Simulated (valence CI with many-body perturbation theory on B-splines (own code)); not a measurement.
## Valence orbitals of Lr³²⁺

Method: relativistic CI+MBPT: three valence electrons over a frozen Dirac-Fock core [Xe] 4f14, a basis of 9 s, 9 p, 10 d, 8 f, 5 g, 3 h, 1 i functions for each j, with the one-electron correlation potential Σ1, the two-electron term Σ2, the three-electron term Σ3, Breit, model QED; selected CI, second order for the rest (own B-spline code, finite nucleus).

The last digits are not significant, and no measured levels were compared; by estimate large intervals hold to a few tenths of a per cent, small ones and those within an open d or f shell to about a per cent. Only levels of the ground parity were solved; by the run's estimate the other parity begins above the list, which can be wrong where configurations are misplaced.

These are the spectroscopic orbitals of the CI (the correlating ones are not listed), shaped by the core and the other valence electrons. h is the expectation value of the core's Dirac-Fock operator, without the valence repulsion; Σ1 is computed up to l = 3 at one energy for each symmetry, that of its lowest orbital but kept below the first core excitation, so for empty shells it is not the orbital's own correlation shift; Breit and QED include the response of the core.

| Orbital | h (hartree) | Σ1 (cm⁻¹) | Breit (cm⁻¹) | QED (cm⁻¹) | ⟨r⟩ (bohr) |
| --- | --- | --- | --- | --- | --- |
| 6s1/2 | -31.323 | -15972 | 5558 | 4433 | 0.8722 |
| 7s1/2 | -20.67 | -6355 | 2951 | 2361 | 1.317 |
| 8s1/2 | -14.704 | -3351 | 1729 | 1409 | 1.853 |
| 6p1/2 | -29.686 | -15478 | 8415 | 633 | 0.8968 |
| 7p1/2 | -19.772 | -6497 | 4579 | 350 | 1.352 |
| 8p1/2 | -14.156 | -3492 | 2684 | 212 | 1.900 |
| 6p3/2 | -27.388 | -10997 | 3685 | 767 | 0.9769 |
| 7p3/2 | -18.522 | -5031 | 2081 | 436 | 1.446 |
| 8p3/2 | -13.396 | -2814 | 1501 | 269 | 2.010 |
| 5d3/2 | -40.352 | -20788 | 6730 | -809 | 0.6006 |
| 6d3/2 | -24.834 | -10117 | 3085 | -275 | 1.020 |
| 7d3/2 | -17.079 | -5077 | 1740 | -149 | 1.517 |
| 5d5/2 | -39.44 | -19092 | 3948 | -362 | 0.6168 |
| 6d5/2 | -24.405 | -9996 | 1913 | -88.7 | 1.039 |
| 7d5/2 | -16.838 | -5050 | 1123 | -45.3 | 1.540 |
| 5f5/2 | -32.93 | -36308 | 1328 | -724 | 0.6513 |
| 6f5/2 | -21.351 | -10827 | 792 | -297 | 1.107 |
| 5f7/2 | -32.701 | -31429 | 59.3 | -546 | 0.6578 |
| 6f7/2 | -21.231 | -10333 | 174 | -216 | 1.115 |
| 5g7/2 | -26.622 |  | -531 | -366 | 0.6904 |
| 5g9/2 | -26.597 |  | -1018 | -325 | 0.6923 |

Among the shells of the start configuration 5d3, Σ1 is largest in size for 5d3/2, where it is 0.23 % of h.

Lowest root of each symmetry, sizes in configuration state functions:

```
   J  Parity  Roots  Reference  Variational  Second order  Change by selected CI (cm⁻¹)  Change by second order (cm⁻¹)
 1/2    even      2         40         3264          9775                         -2010                             -2
 3/2    even      5         71         6334         15891                         -2271                             -2
 5/2    even      5         85         7740         21240                         -1482                             -1
 7/2    even      3         80         7386         24147                         -1995                             -3
 9/2    even      3         68         6662         23532                         -2076                             -3
11/2    even      1         44         4547         21365                         -2150                             -4
```

The calculation behind this took 78 s of wall time on one thread of Arm Neoverse V1. The host was shared, so the time is rough.
